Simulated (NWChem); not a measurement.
System: CH7BS; SMILES of its parts BC.S

```xyz
10

B     -0.7734    -0.7091     0.0000
H     -1.4485    -0.6160     1.0159
H     -1.4485    -0.6160    -1.0159
C      0.4065    -1.7881     0.0000
H      1.0544    -1.7409    -0.8925
H     -0.0463    -2.7947     0.0000
H      1.0544    -1.7409     0.8925
S     -0.0043     1.1706     0.0000
H      0.9327     1.1220     0.9773
H      0.9327     1.1220    -0.9773
```
Atoms are numbered in this order, from 1.

Level: PBE0/def2-SVP (NWChem), optimised geometry, unscaled harmonic frequencies. 

Q: List the harmonic frequencies with IR intensities, and the thermochemistry.

A: 
| frequency (cm⁻¹) | IR intensity (km/mol) |
|---|---|
| 202 | 11.9 |
| 230 | 0.6 |
| 230 | 2.6 |
| 352 | 13.8 |
| 450 | 2.6 |
| 587 | 0.2 |
| 658 | 0.7 |
| 799 | 4.2 |
| 942 | 1.3 |
| 952 | 2.2 |
| 1040 | 2.5 |
| 1069 | 179.0 |
| 1151 | 13.0 |
| 1200 | 2.3 |
| 1314 | 20.1 |
| 1446 | 0.3 |
| 1446 | 7.0 |
| 2475 | 113.8 |
| 2526 | 140.9 |
| 2677 | 4.2 |
| 2698 | 0.3 |
| 3030 | 18.4 |
| 3115 | 33.5 |
| 3123 | 17.5 |

```yaml
zero_point_energy: 48.2 kcal/mol
thermal correction to the enthalpy at 298.15 K (with zero-point energy): 52.3 kcal/mol
heat capacity Cv: 19.2 cal/(mol K)
entropy at 298.15 K and 1 atm (symmetry number 1): 71.8 cal/(mol K)
dipole_moment: 3.82 D
```

Rigid rotor and harmonic oscillator.
